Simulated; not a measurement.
`[OH][Al]([SH])[Cl]` + `OCBCl` → `[OH][Al]([OH])[Cl]` + `SCBCl`  (redistribution)

Calculated with an electronic-structure code (gas phase, PBE0-D4/def2-TZVP geometries, no zero-point term in ΔE). CBS: MP2 limit from def2 TZ/QZ plus the TZ coupled-cluster correction, frozen cores. This one scheme is used for every species. DFT in def2-TZVPP. HSE06 is defined as in plane-wave codes. One conformer a species, not always the lowest.

(1) Is it downhill or uphill in electronic energy at CCSD(T)/CBS, and by how much? (Best estimate.)

(2) What do these levels give: CAM-B3LYP-D4, B2PLYP, r2SCAN, HSE06, LC-ωPBE, HF/CBS(def2)? (An estimate is asked.)

(3) What do rigid-rotor, harmonic-oscillator terms from PBE0-D4/def2-TZVP frequencies (298.15 K, 1 bar) make of the CCSD(T)/CBS value? (An estimate is asked.)

Largest T1 diagnostic among the species: 0.011.

Results:

(1) The program gave: Downhill: ΔE = -0.65 eV.

(2) The program gave: CAM-B3LYP-D4 -0.62, B2PLYP -0.65, r2SCAN -0.57, HSE06 -0.52, LC-ωPBE -0.59, HF/CBS(def2) -0.67 eV.

(3) The calculation gave: ΔZPE = -0.03 eV, ΔH = -0.67 eV, ΔS = 8 J/(mol·K), ΔG = -0.70 eV. Modes under 50 cm⁻¹ make the entropy rough.

At CCSD(T), def2-SVP lies +0.14 eV from the extrapolated value and def2-TZVPP +0.00 eV. Leaving LDA and LC-ωPBE aside and taking each functional with its dispersion term where it has one, the values, not all of them listed here, spread over 0.16 eV, from B2PLYP to PBE-D4. LDA lies +0.05 eV from PBE without D4.

Wall times of runs on species here (6 to 8 atoms): PBE-D4/def2-TZVPP single point (4 runs), 2 to 4.5 s each; LC-wPBE/def2-TZVPP single point (3 runs), 2.5 to 4.2 s each; B3LYP-D4/def2-TZVPP single point (4 runs), 3.6 to 7.5 s each; PBE0-D4/def2-TZVP vibrational analysis (4 runs), 85 s to 2.8 min each. They ran on 2 threads of Arm Neoverse V1 or Intel Xeon Platinum 8259CL (where recorded). Some hosts were shared, so the times are rough. The program was a development build.
